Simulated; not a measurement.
CH6AlClOSi. Total charge 0; spin multiplicity 1. The bonds changed during the relaxation, so this is another structure than the one it started from. All single points use the PBE0-D4/def2-TZVP geometry. It is one conformer, not always the lowest.

```xyz
11

O    -1.576   -1.195   -0.875
C    -1.617    0.038   -0.458
Cl   -1.366    0.148    1.878
Al   -0.029    1.032    0.283
Si    2.099   -0.164    0.104
H    -2.448   -1.614   -0.911
H    -2.628    0.454   -0.389
H    -0.202    2.607    0.183
H     2.796    0.120   -1.186
H     3.048    0.217    1.191
H     1.922   -1.644    0.181
```

Task: What is the dipole moment at PBE/def2-TZVPP? (An estimate is asked.)

Result: The calculation gave: 4.80 D, with components (-3.95, -1.69, -2.15) D in this frame, pointing from negative to positive charge.

Task: And with r2SCAN, B3LYP, ωB97M-V? (Estimate.)

Result: The calculation gave: r2SCAN 4.90 D, B3LYP 4.92 D, ωB97M-V 5.08 D.

Task: Give the Mulliken charges with PBE, ωB97M-V, B3LYP in def2-TZVPP. (Best estimate.)

Result: The calculation gave: 
| atom | PBE | ωB97M-V | B3LYP |
| --- | --- | --- | --- |
| O1 | -0.13 | -0.15 | -0.17 |
| C2 | -0.01 | -0.02 | 0.02 |
| Cl3 | -0.24 | -0.26 | -0.29 |
| Al4 | 0.38 | 0.38 | 0.44 |
| Si5 | -0.05 | -0.08 | 0.02 |
| H6 | 0.22 | 0.21 | 0.22 |
| H7 | 0.13 | 0.17 | 0.14 |
| H8 | -0.14 | -0.14 | -0.17 |
| H9 | -0.06 | -0.04 | -0.08 |
| H10 | -0.05 | -0.03 | -0.07 |
| H11 | -0.05 | -0.04 | -0.07 |

B3LYP here is the variant with VWN-RPA as its local correlation; programs differ in this.

All numbers were calculated with an electronic-structure code.

Wall times of runs on this molecule (11 atoms): PBE0-D4/def2-TZVPP single point, 4.1 s; B97M-V/def2-TZVPP single point, 11 s; wB97M-V/def2-TZVPP single point, 16 s; PBE0-D4/def2-TZVP relaxation, 74 s; PBE0-D4/def2-TZVP vibrational analysis, 3.3 min. They ran on 4 threads of Arm Neoverse V2. The hosts were shared, and the program was a development build.
